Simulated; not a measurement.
Reactions of CH₉AlGeSi, SMILES `[AlH2][CH2][SiH2][GeH3]`.

Isolated molecules relaxed with PBE0-D4/def2-TZVP; ΔE leaves out vibrations. CCSD(T)/CBS adds triple-zeta CCSD(T) − MP2 to the extrapolated MP2 energy (def2 sets, frozen cores). This one scheme is used for every species. Functionals use def2-TZVPP. For Ge outer-core shells are correlated without core-valence functions, which leaves a few kJ/mol of doubt a bond. Scalar relativity is left out up to krypton. Each species was taken in one conformer, which may not be the lowest.

| reaction | CCSD(T)/CBS(def2) (kJ/mol) |
| --- | --- |
| `[AlH2][CH2][SiH2][GeH3]` + `C1N[SiH2]1` → `[AlH2][CH]1N[SiH2]1` + `C[SiH2][GeH3]` | ? |
| `[AlH2][CH2][SiH2][GeH3]` → `[AlH2][CH2][GeH3]` + `[SiH2]` | 275 |
| `[AlH2][CH2][SiH2][GeH3]` + SiH₄ → `[SiH3][SiH2][GeH3]` + `[CH3][AlH2]` | ? |
| `[AlH2][CH2][SiH2][GeH3]` + `CC(Cl)CCl` → `C[CH]([AlH2])CCl` + `ClC[SiH2][GeH3]` | 65 |
| `[AlH2][CH2][SiH2][GeH3]` + NH₃ → `N[SiH2][GeH3]` + `[CH3][AlH2]` | -17 |
| `[AlH2][CH2][SiH2][GeH3]` + `[SiH3][SiH2][SiH3]` → `[SiH3][SiH2][SiH2][SiH2][GeH3]` + `[CH3][AlH2]` | 1 |
| `[AlH2][CH2][SiH2][GeH3]` + `[NH2][GeH3]` → `[AlH2][GeH3]` + `NC[SiH2][GeH3]` | 86 |
| `[AlH2][CH2][SiH2][GeH3]` + `[CH3][GeH2][CH3]` → `[CH3][GeH2][CH2][AlH2]` + `C[SiH2][GeH3]` | ? |
| `[AlH2][CH2][SiH2][GeH3]` + `CCN` → `N[SiH2][GeH3]` + `CC[CH2][AlH2]` | -38 |
| `[AlH2][CH2][SiH2][GeH3]` → `[AlH2][CH2][SiH3]` + `[GeH2]` | 196 |

Problem. Fill in the missing values. (An estimate is asked.)

Solution. The program gave: `[AlH2][CH2][SiH2][GeH3]` + `C1N[SiH2]1` → `[AlH2][CH]1N[SiH2]1` + `C[SiH2][GeH3]`: +7.1 kJ/mol; `[AlH2][CH2][SiH2][GeH3]` + SiH₄ → `[SiH3][SiH2][GeH3]` + `[CH3][AlH2]`: +12.4 kJ/mol; `[AlH2][CH2][SiH2][GeH3]` + `[CH3][GeH2][CH3]` → `[CH3][GeH2][CH2][AlH2]` + `C[SiH2][GeH3]`: +11.0 kJ/mol.

Largest T1 diagnostic: 0.014, for `[SiH2]`.

Wall times of runs on species here (3 to 17 atoms): PBE0-D4/def2-TZVPP single point (25 runs), 0.25 to 5.5 s each on 2 to 4 threads, plus one NVIDIA H100 GPU for one of the runs; PBE0-D4/def2-TZVP vibrational analysis (20 runs), 0.9 s to 4.2 min each on 2 to 4 threads. They ran on various AMD EPYC, Arm Neoverse and Intel Xeon processors (where recorded). Some hosts and some GPUs were shared with other jobs. The program was a development build.
